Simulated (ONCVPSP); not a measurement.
# What the settings do to the ONCV potential of Th (Z = 90)

Base potential:

| Property | Result |
| --- | --- |
| Element | thorium (Th) |
| Generator | ONCVPSP 4.0.1 |
| Type | optimised norm-conserving Vanderbilt (ONCV) |
| Functional | LDA (Perdew-Wang 92) |
| Relativity | scalar-relativistic |
| Frozen core | [Xe] 4f14 5d10 |
| Valence charge | 12 |
| Reference configuration | 6s2 6p6 6d2 7s2 |
| Partial waves | 6s+7s: rc 2.65 bohr, ncon 5, nbas 10, qcut 4.6 1/bohr, 3 projectors, debl 2.1 Ha; 6p: rc 1.85 bohr, ncon 3, nbas 7, qcut 4.7 1/bohr, 2 projectors, debl 3.2 Ha; 6d: rc 3.80 bohr, ncon 4, nbas 8, qcut 3.4 1/bohr, 1 projector; f scattering state at 0.03 Ha: rc 3.35 bohr, ncon 4, nbas 9, qcut 3.1 1/bohr, 2 projectors, debl 3.9 Ha |
| Local potential | polynomial inside 1.55 bohr (lpopt 5, dvloc0 1 Ha) |
| Core correction | Teter function, fcfact 6, rcfact 1.75 |

In the f channel the program set the typed energies aside and used -0.147, 3.753 Ha.

All-electron outer shells of the reference configuration (LDA (PZ), scalar-relativistic, ld1.x):

```
shell  level (eV)  outermost node (bohr)  outermost maximum (bohr)
   6s      -46.16                   0.81                      1.40
   6p      -23.48                   0.92                      1.67
   7s       -4.57                   1.82                      3.49
   6d       -3.21                   1.13                      2.43
```

Cutoffs, loose and tight: the cutoffs (Ha) at which the residual kinetic energy of the hardest occupied pseudo-wave falls to 1 and 0.1 mHa per electron. They do not see the model core or the augmentation charge, which bear on the density cutoff. Test errors are all-electron minus pseudo excitation energies from the reference, over the configurations 6s2 6p6 6d2 7s1; 6s2 6p6 6d2 7s0; 6s2 6p6 6d1 7s0; 6s2 6p6 6d2 7s0 7p1. A dash means not determined; rows that change the core or the reference have their own tests.

For the base: The cutoffs count occupied waves only; projector 2 of the f channel, the hardest unoccupied one, needs 37 Ha at the loose tolerance.

A true bound ghost makes a file unfit for plane-wave use even where its test errors are small: the radial tests pick states by their node count and pass the ghost by.

| change | outcome | cutoff, loose | cutoff, tight | bound ghosts | GHOST(+) flags above zero | largest test error (meV) |
| --- | --- | --- | --- | --- | --- | --- |
| base | generated, projector energies reset by the program | 11 Ha | 44 Ha | none | s, p, f | -72 |
| local potential polynomial inside 1.55 bohr (lpopt 5, dvloc0 -2 Ha) | generated, projector energies reset by the program | 11 Ha | 44 Ha | none | s, p, d | -67 |
| local potential polynomial inside 1.55 bohr (lpopt 5, dvloc0 0.5 Ha) | generated, projector energies reset by the program | 11 Ha | 44 Ha | none | s, p, f | -72 |
| local potential polynomial inside 1.55 bohr (lpopt 5, dvloc0 2 Ha) | generated, projector energies reset by the program | 11 Ha | 44 Ha | none | s, p, f | -73 |
| local potential polynomial inside 1.55 bohr (lpopt 5, dvloc0 4 Ha) | generated, projector energies reset by the program | 11 Ha | 44 Ha | none | s, p, f | -74 |
| local potential polynomial inside 1.55 bohr (lpopt 5, dvloc0 7.5 Ha) | generated, projector energies reset by the program | 11 Ha | 44 Ha | none | s | -75 |

Question: What comes out with this change to the base: local potential polynomial inside 1.55 bohr (lpopt 5, dvloc0 9 Ha)?

Answer: outcome: generated, projector energies reset by the program; cutoff, loose: 11 Ha; cutoff, tight: 44 Ha; bound ghosts: s; GHOST(+) flags above zero: none; largest test error (meV): -76.

Reading the sweep of the dvloc0 (base included, trends over the rows without a ghost): The loose cutoff stays near 11 Ha. The median size of the test errors (rows with all tests solved) stays near 24.1 meV. Bound ghosts are found at 9 Ha.

Time and hardware: 7 timed runs behind this took 5.5 to 5.8 s of wall time each (median 5.6 s), on one thread (processor not recorded).
